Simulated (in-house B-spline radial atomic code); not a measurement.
Inner levels of darmstadtium as electrons are removed. A shift is the extra binding of the orbital against the neutral atom ([Rn] 5f14 6d9 7s1). The density at the nucleus is averaged over the nuclear charge. Computed with a radial B-spline atomic code at the basis-set limit: Dirac-Hartree-Fock, average of the configuration, finite nuclei.

For ions that NIST doesn't list, the configuration is carried over from the isoelectronic series.

| ion | configuration | shift of 3p1/2 (eV) | shift of 3s1/2 (eV) | shift of 5d5/2 (eV) | radius of 3p1/2 (bohr) | radius of 3s1/2 (bohr) | radius of 5d5/2 (bohr) | Σ<r²> (bohr²) | change of density at nucleus (bohr⁻³) |
| --- | --- | --- | --- | --- | --- | --- | --- | --- | --- |
| Ds25+ | [Xe] 4f14 5d10 5f5 6s2 | 646.11 | 646.38 | 580.25 | 0.10216 | 0.1102 | 0.58772 | 12.778 | 11955.6 |
| Ds26+ | [Xe] 4f14 5d10 5f4 6s2 | 689.64 | 689.95 | 615.46 | 0.10216 | 0.1102 | 0.5843 | 12.186 | 13418.5 |
| Ds27+ | [Xe] 4f14 5d10 5f3 6s2 | ? | ? | ? | ? | ? | ? | ? | ? |
| Ds28+ | [Xe] 4f14 5d10 5f2 6s2 | 779.43 | 779.79 | 687.38 | 0.10215 | 0.11019 | 0.57749 | 11.066 | 16480.9 |
| Ds29+ | [Xe] 4f14 5d10 5f1 6s2 | 825.66 | 826.06 | 724.06 | 0.10215 | 0.11019 | 0.5741 | 10.536 | 18080.2 |
| Ds30+ | [Xe] 4f14 5d10 5f1 6s1 | ? | ? | ? | ? | ? | ? | ? | ? |
| Ds31+ | [Xe] 4f14 5d10 5f1 | ? | ? | ? | ? | ? | ? | ? | ? |
| Ds32+ | [Xe] 4f14 5d10 | 948.3 | 947.95 | 826.34 | 0.10214 | 0.11018 | 0.5665 | 8.5092 | -11829.6 |
| Ds33+ | [Xe] 4f14 5d9 | 1000.21 | 999.66 | 866.53 | 0.10213 | 0.11017 | 0.56247 | 8.0939 | -10285.7 |
| Ds34+ | [Xe] 4f14 5d8 | 1052.81 | 1052.03 | 907.1 | 0.10211 | 0.11016 | 0.55886 | 7.6884 | -8701.4 |

**Question.** Fill in the row of Ds27+.

**Answer.** shift of 3p1/2 (eV): 734.08; shift of 3s1/2 (eV): 734.42; shift of 5d5/2 (eV): 651.17; radius of 3p1/2 (bohr): 0.10216; radius of 3s1/2 (bohr): 0.1102; radius of 5d5/2 (bohr): 0.58088; Σ<r²> (bohr²): 11.616; change of density at nucleus (bohr⁻³): 14926.9.

**Question.** Fill in the row of Ds30+.

**Answer.** shift of 3p1/2 (eV): 862.6; shift of 3s1/2 (eV): 862.63; shift of 5d5/2 (eV): 756.1; radius of 3p1/2 (bohr): 0.10215; radius of 3s1/2 (bohr): 0.11019; radius of 5d5/2 (bohr): 0.57197; Σ<r²> (bohr²): 9.752; change of density at nucleus (bohr⁻³): 2892.

**Question.** Fill in the row of Ds31+.

**Answer.** shift of 3p1/2 (eV): 900; shift of 3s1/2 (eV): 899.64; shift of 5d5/2 (eV): 788.44; radius of 3p1/2 (bohr): 0.10214; radius of 3s1/2 (bohr): 0.11019; radius of 5d5/2 (bohr): 0.56984; Σ<r²> (bohr²): 8.9856; change of density at nucleus (bohr⁻³): -12792.9.

Cost: 11 timed runs behind this needed 0.81 to 2.3 s of wall time each (median 1.3 s), on one thread (processor not recorded).
